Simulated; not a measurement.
Reactions of CH$_{10}$BNSi$_{2}$ (`BN(C)[SiH2][SiH3]`).

Isolated molecules relaxed with PBE0-D4/def2-TZVP; ΔE leaves out vibrations. CBS: MP2 limit from def2 TZ/QZ plus the TZ coupled-cluster correction, frozen cores. This one scheme is used for every species. One conformer a species, not always the lowest.

Question: Order these by ΔE at CCSD(T)/CBS, lowest first. (An estimate is asked.)
A. `BN(C)[SiH2][SiH3]` → `NB([SiH3])C[SiH3]`
B. `BN(C)[SiH2][SiH3]` + `B1CN1` → `[SiH3]N1BC1` + `BN(C)[SiH3]`
C. `BN(C)[SiH2][SiH3]` + `NN[SiH3]` → `NN([SiH3])[SiH3]` + `BN(C)[SiH3]`
D. `BN(C)[SiH2][SiH3]` + `B1N[SiH2]1` → `BN1B[SiH2]1` + `CN[SiH2][SiH3]`

Answer: B (-16.8 kcal/mol), C (-13.0 kcal/mol), A (-6.6 kcal/mol), D (+15.6 kcal/mol).

Largest T1 diagnostic: 0.014, for `B1N[SiH2]1`.

Wall-clock times of runs on species here: PBE0-D4/def2-TZVP vibrational analysis (9 runs), 29 s to 4.5 min each. They ran on 2 to 4 threads of various Arm Neoverse and Intel Xeon processors (where recorded). Some shared hosts; development build.
